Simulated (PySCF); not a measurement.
# Correlation energy of Bh⁷¹⁺ (bohrium, charge +71)

Starting occupation: [Kr]. All numbers are calculated (PySCF 2.14, X2C-1e with screened-nucleus spin-orbit coupling, Gaussian nucleus, in an uncontracted even-tempered set (17 s from 6.4 bohr⁻², ratio 2.6; 16 p from 8.3 bohr⁻², ratio 2.6; 11 d from 8.3 bohr⁻², ratio 2.6; 5 f from 8.5 bohr⁻², ratio 2.8)). Frozen: [Ar] 3d10; 8 electrons correlated; the 110 highest virtual spinors left out.

MP2 pair energies summed by pair of shells (mhartree):

```csv
pair,energy,share (%)
4p3/2-4p3/2,-146.28,44.1
4p1/2-4p3/2,-101.26,30.5
4p3/2-4s1/2,-32.46,9.8
4p1/2-4p1/2,-24.47,7.4
4p1/2-4s1/2,-16.61,5.0
4s1/2-4s1/2,-10.95,3.3
```

Total MP2 correlation energy: -332.03 mhartree.

The virtual space was cut to 74 spinors, which keep -327.28 of the -332.03 mhartree of MP2 correlation.

| level | correlation energy (mhartree) |
| --- | --- |
| CCSD | -342.93 |
| (T) | -1.01 |
| CCSD(T) | -343.94 |

Diagnostics: T1 = 6.1e-05, largest double amplitude 0.025.

Cost of the coupled-cluster step: 67 s of wall time on 1 thread of Neoverse-V2 (shared host), for 8 occupied and 74 virtual spinors.

At this charge the one-electron X2C treatment keeps the bare 1/r₁₂, with no two-electron picture change or Breit term. The effect here is smaller than on the frozen 1s shell.
